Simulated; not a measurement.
Program: an electronic-structure code. Geometries: PBE0-D4/def2-TZVP. ΔE: electronic, gas phase. CCSD(T)/CBS is the MP2 limit (def2-TZVPP, def2-QZVPP) plus CCSD(T) − MP2 in def2-TZVPP, frozen cores. DFT in def2-TZVPP. B3LYP here is the variant with VWN-RPA as its local correlation; programs differ in this. For Ge outer-core shells are correlated without core-valence functions, which leaves a few kJ/mol of doubt a bond. Scalar relativity is left out up to krypton.

Reaction (formal exchange of groups at a Ge–Si bond): `[CH3][Ge]([SiH3])([Cl])[Cl]` + `C1=NC1` → `[CH3][GeH]([Cl])[Cl]` + `[SiH3]C1=NC1`

`[CH3][Ge]([SiH3])([Cl])[Cl]`:

```xyz
11

C    -1.363    0.013    1.290
Ge    0.414    0.104    0.520
Si    0.741   -0.141   -1.828
Cl    1.258    2.014    1.089
Cl    1.610   -1.413    1.496
H    -1.987    0.802    0.868
H    -1.285    0.149    2.369
H    -1.806   -0.960    1.077
H     0.237   -1.474   -2.246
H     2.193   -0.023   -2.102
H    -0.012    0.928   -2.532
```

`C1=NC1`:

```xyz
6

C     0.374    0.648    0.343
N    -0.523    0.929   -0.474
C    -0.224   -0.544   -0.206
H     1.081    1.153    0.988
H     0.266   -1.091   -1.006
H    -0.974   -1.095    0.355
```

`[CH3][GeH]([Cl])[Cl]`:

```xyz
8

C    -0.854    0.326    0.601
Ge    0.749   -0.236   -0.317
Cl    1.125    1.116   -1.945
Cl    0.417   -2.183   -1.163
H    -1.076   -0.372    1.409
H    -0.711    1.327    1.008
H    -1.684    0.337   -0.106
H     2.034   -0.315    0.512
```

`[SiH3]C1=NC1`:

Z-matrix (Å, degrees):
```
Si
C 1 1.859
H 1 1.483 2 107.7
H 1 1.483 2 107.7 3 118.2
H 1 1.482 2 109.7 3 -120.9
N 2 1.256 1 141.4 3 121.1
C 2 1.461 1 151.9 3 -59.0
H 7 1.086 2 120.2 1 79.0
H 7 1.086 2 120.2 1 -78.9
```

| level | ΔE (kcal/mol) |
| --- | --- |
| BHLYP-D4 | 1.3 |
| ωB97X-V | 0.9 |
| B3LYP | 0.6 |
| BHLYP | -0.2 |
| RPA@PBE/def2-TZVPP | 0.8 |
| MP2/def2-SVP | -1.1 |
| HF/def2-TZVPP | -1.6 |
| HF/def2-QZVPP | -1.9 |

(1) What does CCSD(T)/CBS give? (An estimate is asked.)

Largest T1 diagnostic among the species: 0.012.

## Answers

(1) Computed: +1.3 kcal/mol. The listed levels differ from it by 0.0, -0.4, -0.7, -1.5, -0.5, -2.4, -2.9, -3.2 kcal/mol.

From BLYP to BHLYP (50 % exact exchange), in def2-TZVPP and without D4, ΔE moves by −1.1 kcal/mol. At CCSD(T), def2-SVP lies −1.5 kcal/mol from the extrapolated value and def2-TZVPP −0.3 kcal/mol. The D4 term adds +1.2 kcal/mol with B3LYP and +0.7 kcal/mol with PBE0; it sums over pairs of atoms, weighted by their polarisabilities, and B3LYP, whose exchange is more repulsive, gets the larger term.

CCSD(T)/CBS has its own doubt, a few kJ/mol and more with outer-core shells, so smaller differences from it don't rank the levels.

Wall times of runs on species here (6 to 11 atoms): BHLYP-D4/def2-TZVPP single point (4 runs), 1.1 to 5.5 s each on 2 to 4 threads, plus one NVIDIA H100 GPU for one of the runs; CCSD(T)/def2-SVP single point (4 runs), 0.65 to 5.5 s each on 2 to 4 threads, plus one NVIDIA H100 GPU for one of the runs; PBE0-D4/def2-TZVP relaxation (4 runs), 5.5 to 22 s each on 2 to 4 threads, plus one NVIDIA H100 GPU for one of the runs; PBE0-D4/def2-TZVP vibrational analysis (4 runs), 30 to 95 s each on 2 to 4 threads, plus one NVIDIA H100 GPU for one of the runs. They ran on various AMD EPYC, Arm Neoverse and Intel Xeon processors. The hosts and some GPUs were shared with other jobs. The program was a development build.
